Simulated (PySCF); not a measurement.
Several orderings of computed values.

Species are written as SMILES; each is one conformer at its optimised geometry, gas phase, non-relativistic unless stated; the electronic structure was computed with PySCF and density fitting.

The conformers computed, where there is a choice (atom-mapped SMILES and torsion angles):
- `[CH3:1][CH2:2][N:3]([CH3:4])[c:5]1[cH:6][cH:7][cH:8][c:9]([F:10])[cH:11]1`: C1–C2–N3–C4 -83°, C2–N3–C5–C6 7°
- `[CH3:1][C@@H:2]1[C@@H:3]([SiH3:4])[P@:5]1(=[NH:6])[N:7]([CH3:8])[CH3:9]`: C3–P5–N7–C8 -148°
- `[CH3:1][CH:2]([CH3:3])[P:4]1(=[O:5])[CH:6]=[CH:7][CH2:8][CH:9]=[CH:10]1`: C1–C2–P4–O5 -60°
- `[CH3:1][CH2:2][Si@H:3]([Cl:4])[SiH2:5][SiH2:6][NH:7][CH3:8]`: C1–C2–Si3–Cl4 -179°, C2–Si3–Si5–Si6 140°, Si3–Si5–Si6–N7 152°, Si5–Si6–N7–C8 -58°
- `[CH2:1]=[CH:2][C@@H:3]1[CH2:4][P@@:5](=[O:6])([CH:7]=[CH2:8])[C@@H:9]1[CH3:10]`: C1–C2–C3–C4 -133°, C4–P5–C7–C8 -139°
- `[CH:1]#[C:2][CH2:3][P@:4]([CH3:5])(=[O:6])[CH:7]1[CH2:8][CH2:9][CH2:10]1`: C2–C3–P4–C5 -57°, C3–P4–C7–C8 173°
- `[CH3:1][CH2:2][c:3]1[cH:4][c:5]([O:6][CH3:7])[pH:8][c:9]1[CH3:10]`: C1–C2–C3–C4 -85°, C4–C5–O6–C7 -173°
- `[CH3:1][C:2](=[O:3])[O:4][C@@H:5]1[CH2:6][CH2:7][Si:8]1([NH2:9])[NH2:10]`: C1–C2–O4–C5 -178°, C2–O4–C5–C6 156°, H–N9–Si8–C7 46°, H–N9–Si8–C7 176°, H–N10–Si8–C7 107°, H–N10–Si8–C7 -32°
- `[CH2:1]=[CH:2][P:3](=[O:4])([CH:5]=[CH2:6])[CH:7]1[CH2:8][CH2:9][CH2:10]1`: C1–C2–P3–O4 -1°, C2–P3–C5–C6 -125°, C2–P3–C7–C8 76°

The conformers of `C=C(C)P1CCC(=O)CC1` and `C/C(CO)=C(/OC=O)C(F)(F)F` aren't listed.

**Question.** Rank by smallest rotational constant, highest first (GFN2-xTB).
A. `FC1=C/C/C=C\[SiH2]/C=C\1`
B. `CCN(C)C1=CC=CC(F)=C1`
C. `C=C[C@@H]1C[P@@](=O)(C=C)[C@@H]1C`
D. `CC(C)P1(=O)C=CCC=C1`
E. `CC[Si@H](Cl)[SiH2][SiH2]NC`
F. `C[C@@H]1[C@@H]([SiH3])[P@]1(=N)N(C)C`
G. `Cc1cc[n-]n1`

**Answer.** G (2.654 GHz), D (0.886 GHz), A (0.830 GHz), F (0.734 GHz), C (0.642 GHz), B (0.559 GHz), E (0.364 GHz).

**Question.** Give the two extremes of that set in cm⁻¹.

**Answer.** `CC[Si@H](Cl)[SiH2][SiH2]NC`: 0.0121 cm⁻¹; `Cc1cc[n-]n1`: 0.0885 cm⁻¹.

**Question.** Rank by dipole moment, lowest first (PBE0/pcSseg-1 at GFN2-xTB geometries).
A. `CC(C)P1(=O)C=CCC=C1`
B. `CCC1=C(C)PC(OC)=C1`
C. `CC[Si@H](Cl)[SiH2][SiH2]NC`
D. `C[C@@H]1[C@@H]([SiH3])[P@]1(=N)N(C)C`
E. `C[C@H]1[P@](C=C)(C[C@H]1C=C)=O`
F. `C#CC[P@](C)(=O)C1CCC1`

**Answer.** B (0.96 D), C (2.72 D), D (3.12 D), F (3.39 D), E (3.55 D), A (4.92 D).

**Question.** Rank by HOMO–LUMO gap, lowest first (PBE0/pcSseg-1 at GFN2-xTB geometries).
A. `COc1[pH]c(c(c1)CC)C`
B. `C=C(C)P1CCC(=O)CC1`
C. `CCN(C)c1cccc(F)c1`
D. `CC(=O)O[C@@H]1CC[Si]1(N)N`
E. `C=C[C@@H]1C[P@@](=O)(C=C)[C@@H]1C`

**Answer.** A (5.01 eV), C (5.72 eV), B (6.20 eV), E (6.61 eV), D (7.24 eV).

**Question.** By how much do the two ends of that ranking differ?

**Answer.** By 2.23 eV, between `CC(=O)O[C@@H]1CC[Si]1(N)N` and `CCc1cc(OC)[pH]c1C`.

**Question.** Rank by HOMO energy, highest first (PBE0/pcSseg-1 at GFN2-xTB geometries).
A. `C[C@@H]1[C@@H]([SiH3])[P@]1(=N)N(C)C`
B. `C=CP(=O)(C=C)C1CCC1`
C. `C=C(C)P1CCC(=O)CC1`
D. `CCN(C)c1cccc(F)c1`
E. `C/C(CO)=C(/OC=O)C(F)(F)F`
F. `C([P@]1([C@H](C)[C@H](C=C)C1)=O)=C`

**Answer.** D (-5.69 eV), A (-6.36 eV), C (-6.71 eV), F (-7.35 eV), B (-7.51 eV), E (-7.95 eV).

**Question.** By how much do the two ends of that ranking differ?

**Answer.** By 2.26 eV, between `CCN(C)c1cccc(F)c1` and `C/C(CO)=C(/OC=O)C(F)(F)F`.

Run times: 13 timed runs behind this (PBE0/pcSseg-1 NMR shielding; inputs of 11 to 24 atoms) took 9 s to 3.1 min of wall time each (median 63 s), on one thread of various Arm Neoverse and Intel Xeon processors (where recorded). Some hosts were shared with other jobs.
